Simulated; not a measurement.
Values are calculated unless marked as measured or tabulated.
Ra13+, 75 electrons, occupied as [Xe] 4f14 5d7.

Level of theory: Dirac Kohn-Sham, LB94 model potential, spin-unpolarised, spherical densities, finite nucleus; open shells fill j = l - 1/2 first; Fermi nuclear charge, rms radius 5.7211 fm (a radial shooting solver on a logarithmic mesh with Libxc functionals).

Energy parts (eV):
| part | energy |
|---|---|
| kinetic | 815897.28 |
| electron-nucleus | -1724468.00 |
| Hartree | 240398.28 |
(The LB94 potential has no energy functional, so no total or exchange-correlation energy is given.)

Orbitals (lengths in bohr, moments of r in powers of bohr; r(max) is where P^2 peaks; r(90%) holds 90 % of the orbital's charge):
orbital  occ.  eigenvalue (eV)    r(max)      <r>      <r^2>  r(90%)
1s1/2       2        -104453.8  0.008778  0.01455  0.0002957  0.0268
2s1/2       2        -19386.58   0.05184  0.06036   0.004384  0.0952
2p1/2       2        -18703.93   0.03734  0.04909   0.003041  0.0827
2p3/2       4        -15606.02   0.04581  0.05879   0.004210  0.0955
3s1/2       2        -4986.999    0.1461   0.1570    0.02834   0.231
3p1/2       2        -4670.466    0.1355   0.1477    0.02553   0.223
3p3/2       4        -3965.756    0.1523   0.1652    0.03169   0.247
3d3/2       4        -3446.671    0.1175   0.1428    0.02392   0.222
3d5/2       6        -3300.255    0.1221   0.1480    0.02558   0.229
4s1/2       2        -1393.212    0.3264   0.3437     0.1334   0.492
4p1/2       2        -1251.859    0.3226   0.3425     0.1336   0.497
4p3/2       4        -1073.179    0.3562   0.3781     0.1623   0.546
4d3/2       4        -842.5801    0.3450   0.3768     0.1636   0.559
4d5/2       6        -809.2174    0.3548   0.3877     0.1729   0.574
4f5/2       6        -507.5424    0.3048   0.3815     0.1712   0.594
4f7/2       8        -499.1221    0.3093   0.3870     0.1759   0.602
5s1/2       2        -461.0929    0.6821   0.7182     0.5765    1.01
5p1/2       2        -407.1408    0.7040   0.7482     0.6280    1.06
5p3/2       4        -364.6188    0.7747   0.8218     0.7558    1.17
5d3/2       4        -283.5294    0.8421   0.9104     0.9335    1.31
5d5/2       3        -276.8657    0.8643   0.9330     0.9794    1.34

The highest occupied level is 5d5/2 at -276.87 eV. The electron density at the nucleus is 4.437e+06 e/bohr^3. Summed over all electrons, <r^2> = 17.93 bohr^2, which gives a Langevin (diamagnetic) susceptibility term of -14.2 x 10^-6 cm^3/mol.

Run time: the calculation behind this took 0.23 s of wall time on one thread (processor not recorded).
